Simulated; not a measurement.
Correlation energies from several functionals, in hartree. Species: Am92+ [He] 2s1; Ba2+ [Xe]; Ag [Kr] 4d10 5s1; Cr [Ar] 3d5 4s1. All-electron calculation, non-relativistic Kohn-Sham, LDA (Slater exchange, Perdew-Wang correlation), spin-polarised, spherical densities, point nucleus. Program: a radial shooting solver on a logarithmic mesh with Libxc functionals. Every spin shell is full or empty, so the densities are truly spherical. Functionals are evaluated on that one density, not self-consistently.

| functional | Am92+ | Ba2+ | Ag | Cr |
|---|---|---|---|---|
| PW92 | -0.41541 | -5.2974 | -4.4411 | -1.9370 |
| VWN5 | -0.41587 | -5.3199 | -4.4608 | -1.9468 |
| PZ | -0.41629 | -5.2981 | -4.4386 | -1.9269 |
| Chachiyo | -0.41283 | -5.2304 | -4.3808 | -1.9002 |
| LYP | -0.097179 | -2.7940 | -2.3654 | -1.0085 |
| P86 | -0.36479 | -3.3747 | -2.8005 | -1.1160 |
| r2SCAN | -0.063835 | -2.9861 | -2.4910 | -1.0012 |
| Tao-Mo | -0.041684 | -2.8786 | -2.3852 | -0.92340 |

Cost: 4 timed runs behind this took 0.05 to 0.2 s of wall time each, on one thread (processor not recorded).
